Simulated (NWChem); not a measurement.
Al2N2H4F4; SMILES of its parts [NH2][Al]([F])[F].[NH2][Al]([F])[F]

```xyz
12

Al     0.0000     1.3850     0.0000
Al     0.0000    -1.3850     0.0000
N      0.0000     0.0000     1.3538
H     -0.8200     0.0000     1.9637
H      0.8200     0.0000     1.9637
F      1.4483     2.2072     0.0000
F     -1.4483     2.2072     0.0000
N      0.0000     0.0000    -1.3538
H     -0.8200     0.0000    -1.9637
H      0.8200     0.0000    -1.9637
F      1.4483    -2.2072     0.0000
F     -1.4483    -2.2072     0.0000
```
Atoms are numbered in this order, from 1.

Results from NWChem. Medium grid unless said otherwise, to which SCAN and Minnesota functionals are sensitive. All runs use the structure optimised with PBE0/def2-SVP.

For level M06/def2-SVP:

```
Property                      Value
---------------------------  ------
highest occupied level (eV)  -10.08
orbital gap (eV)               9.69
```

Problem. How do the values read with level B3LYP/def2-SVP instead?

Solution. 
| Property | Value |
|---|---|
| highest occupied level (eV) | -9.59 |
| orbital gap (eV) | 9.04 |
